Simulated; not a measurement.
An input meant for the cluster Mo₂C₂ (charge 0, singlet; atoms displaced at random, 0.15 Å in each coordinate).

```yaml
crystal:
  periodic: [true, true, true]
  atoms:
    - {symbol: Mo, position_ang: [-1.641007, -0.319637, 0.154951]}
    - {symbol: Mo, position_ang: [0.087661, 1.074675, 0.802767]}
    - {symbol: C, position_ang: [1.220318, 0.480526, -0.725815]}
    - {symbol: C, position_ang: [0.160210, -0.418784, -0.497663]}
basis:
  gaussian: {orbitals: def2-SVP, final_grid: {core_spheres: 20, valence_spheres: 16, degree: 47}}
hamiltonian: {xc: {name: HF}}
correlation: {method: ccsd_t, diis_vectors: 4}
accuracy: high
```

```sh
$ dft run in.yaml --threads 4 --pin off --events-out ev --progress --plain --max-ram 3916MiB
```

(1) Predict how the program answers.

## Answers

(1) The program refused the input. The species is marked periodic without a cell.
```
Error: YAML parse error: error: line 2 column 3: crystal: missing field `lattice` (a structure is typed as `lattice` and `atoms`, a molecule's as `atoms` in Å alone, or read from a run's directory, `checkpoint`)
 --> <input>:2:3
1 | crystal:
2 |   periodic: [true, true, true]
3 |   atoms:
4 |     - {symbol: Mo, position_ang: [-1.641007, -0.319637, 0.154951]}
```

Run time: the run behind this (4 atoms in its input) lasted 0.05 s of wall time on 4 threads of Arm Neoverse V1. The host was shared with other jobs. The program was a development build.
